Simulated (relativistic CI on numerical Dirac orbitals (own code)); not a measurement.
Db48+: sensitivity of the levels to the model

Base calculation: Dirac-Coulomb-Breit CI, KLI orbitals optimised for each configuration, model QED (radiative potential, 1s self-energy scaled to tabulated hydrogen-like ionisation energies), unscaled Slater integrals.

CI space (outside the closed core [Ar] 3d10): 4s2.4p6.4d10.4f11, 4s2.4p6.4d9.4f12, 4s2.4p6.4d10.4f10.5s, 4s2.4p6.4d8.4f13, 4s2.4p6.4d10.4f9.5s2, 4s2.4p5.4d10.4f12, 4s2.4p6.4d10.4f10.5p, 4s2.4p6.4d10.4f9.5s.5p, 4s2.4p6.4d9.4f11.5s, 4s2.4p6.4d10.4f10.5d, 4s2.4p4.4d10.4f13, 4s2.4p6.4d10.4f9.5p2, 4s2.4p6.4d9.4f10.5s2, 4s.4p6.4d10.4f12, 4s2.4p5.4d9.4f13, 4s2.4p6.4d10.4f10.6s, 4p6.4d10.4f13, 4s.4p6.4d9.4f13, 4s.4p5.4d10.4f13, 4s.4p6.4d10.4f11.5s, 4p6.4d10.4f12.5s, 4p6.4d10.4f12.5p. Levels of other configurations are missing.

Variants: (1) Breit term removed; (2) one mean potential for all configurations. Shifts of the energy above 4s2.4p6.4d10.4f11 4I°_15/2, in eV, for the lowest level and the first level of each name with at least 55 % of one term (blank where a level changes its place among those of its configuration and J or its character, or is not in the variant):

| Level | Base | Δ(1) | Δ(2) |
| --- | --- | --- | --- |
| 4s2.4p6.4d10.4f11 4I°_15/2 | 0.000 | 0.000 | 0.000 |
| 4s2.4p6.4d10.4f11 2D°_5/2 | 15.628 | -0.873 | +0.026 |
| 4s2.4p6.4d10.4f11 4I°_13/2 | 25.123 | +0.560 | -0.043 |
| 4s2.4p6.4d10.4f11 4F°_7/2 | 32.118 | +0.071 | -0.029 |
| 4s2.4p6.4d10.4f11 2K°_15/2 | 33.081 | +0.863 | -0.029 |
| 4s2.4p6.4d10.4f11 4G°_9/2 | 35.511 | +0.078 | -0.026 |
| 4s2.4p6.4d10.4f11 2P°_1/2 | 37.920 | -0.116 | -0.020 |
| 4s2.4p6.4d10.4f11 2I°_13/2 | 38.826 | +0.750 | -0.022 |
| 4s2.4p6.4d10.4f11 2L°_17/2 | 40.825 | +1.219 | -0.020 |
| 4s2.4p6.4d10.4f11 4D°_7/2 | 41.492 | -0.063 | -0.018 |
| 4s2.4p6.4d10.4f11 2G°_7/2 | 52.370 | +0.095 | -0.003 |
| 4s2.4p6.4d10.4f11 4I°_11/2 | 53.175 | +1.169 | -0.079 |
| 4s2.4p6.4d10.4f11 2K°_13/2 | 61.926 | +1.529 | -0.066 |
| 4s2.4p6.4d10.4f11 2L°_15/2 | 65.835 | +1.776 | -0.062 |
| 4s2.4p6.4d10.4f11 4D°_1/2 | 67.664 | +0.690 | -0.057 |
| 4s2.4p6.4d10.4f10.5s 6I_15/2 | 415.392 | -1.355 | -0.126 |

At this charge energies of transitions that change n are usually good to better than 1 %, and those within a shell (Δn = 0) to a few per cent.

Ionisation energy from the two ground configurations alone: base 2594.09 eV; Breit term removed 2594.81 eV.

LS names give the leading component of a level, which can be under half, so a name can repeat, a term be missing and a line seem to break the LS rules.

Time and hardware: 3 timed runs behind this needed 19 to 22 s of wall time each, on one thread (processor not recorded).
